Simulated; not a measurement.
Reactions of `COBCCl`.

Isolated molecules relaxed with PBE0-D4/def2-TZVP; ΔE leaves out vibrations. CCSD(T)/CBS adds triple-zeta CCSD(T) − MP2 to the extrapolated MP2 energy (def2 sets, frozen cores). This one scheme is used for every species. DFT in def2-TZVPP. def2 core potentials past Kr. For Br, Ge, I, Se, V outer-core shells are correlated without core-valence functions, which leaves a few kJ/mol of doubt a bond. Scalar relativity is left out up to krypton. One conformer a species, not always the lowest.

| reaction | B2PLYP (kJ/mol) |
| --- | --- |
| `COBCCl` + `F[Si](S)(Cl)Cl` → `ClBCCl` + `CO[Si](F)(S)Cl` | 37 |
| `COBCCl` + `[CH3][GeH]([OH])[SeH]` → `C[O][GeH]([CH3])[SeH]` + `OBCCl` | -2 |
| `COBCCl` + H₂ → `BOC` + `CCl` | -19 |
| `COBCCl` + `BC(=C)Cl` → `C=C(Cl)BOC` + `BCCl` | 4 |
| `COBCCl` + `[F][GeH2][Br]` → `COBBr` + `[F][GeH2][CH2]Cl` | 26 |
| `COBCCl` + `N=C[SiH3]` → `N=C([SiH3])CCl` + `BOC` | 22 |
| `COBCCl` + `NC[SiH3]` → `BCCl` + `COC(N)[SiH3]` | 215 |
| `COBCCl` + `F[SiH](Cl)I` → `COBF` + `ClC[SiH](Cl)I` | -2 |
| `COBCCl` + `[O]=[V]([OH])([OH])[OH]` → `C[O][V](=[O])([OH])[OH]` + `OBCCl` | -15 |
| `COBCCl` + `CC(C)CO` → `COBO` + `CC(C)CCCl` | -181 |

(1) Give the CCSD(T)/CBS values in the same order. (Best estimate.)

Largest T1 diagnostic: 0.032, for `[O]=[V]([OH])([OH])[OH]`, so its coupled-cluster energy is less sure.

Results:

(1) Computed: 35, -5, -13, 4, 20, 20, 213, -5, -14, -184 kJ/mol.

Wall times of runs on species here (2 to 17 atoms): PBE0-D4/def2-TZVPP single point (28 runs), 0.05 to 16 s each on 2 to 4 threads, plus one NVIDIA H100 GPU for 4 of the runs; PBE0-D4/def2-TZVP vibrational analysis (17 runs), 0.15 s to 2.9 min each on 2 to 4 threads, plus one NVIDIA H100 GPU for one of the runs. They ran on various AMD EPYC, Arm Neoverse and Intel Xeon processors (where recorded). Some hosts and some GPUs were shared, and the program was a development build.
